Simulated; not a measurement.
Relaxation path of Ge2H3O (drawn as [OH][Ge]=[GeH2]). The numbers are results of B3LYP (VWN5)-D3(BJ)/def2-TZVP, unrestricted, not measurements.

```xyz
6

Ge    -0.5565    -0.9914     0.7564
Ge     1.2342    -0.1117    -0.5894
O     -2.2319    -0.3467    -0.0727
H      2.5983    -0.6835     0.1524
H      1.2038     1.4753    -0.1496
H     -2.2479     0.6579    -0.0971
```
Charge 0, spin multiplicity 2.

Energy above the end point at the optimiser's evaluations (trial steps that it rejected included):

```
evaluation | kcal/mol
        1 | ############################## 16.50
        2 | ############### 8.06
        3 | ######### 4.76
        4 | ######## 4.35
        5 | ## 1.20
        6 | # 0.52
        7 | # 0.40
        8 | # 0.51
        9 |  0.04
       10 |  0.01
       11 |  0.00
       12 |  0.00
       13 |  0.00
       14 |  0.00
       15 |  0.00
       16 |  0.00
```

Distances along the way (Å):

| evaluation | Ge1–O3 | Ge2–H4 | Ge2–H5 |
|---|---|---|---|
| 1 | 1.98 | 1.65 | 1.65 |
| 4 | 1.82 | 1.58 | 1.58 |
| 7 | 1.80 | 1.55 | 1.57 |
| 10 | 1.81 | 1.55 | 1.56 |
| 13 | 1.81 | 1.55 | 1.56 |
| 16 | 1.81 | 1.55 | 1.56 |

Outcome: the intended bonds are there; minimum (C1). <S²> = 0.75.
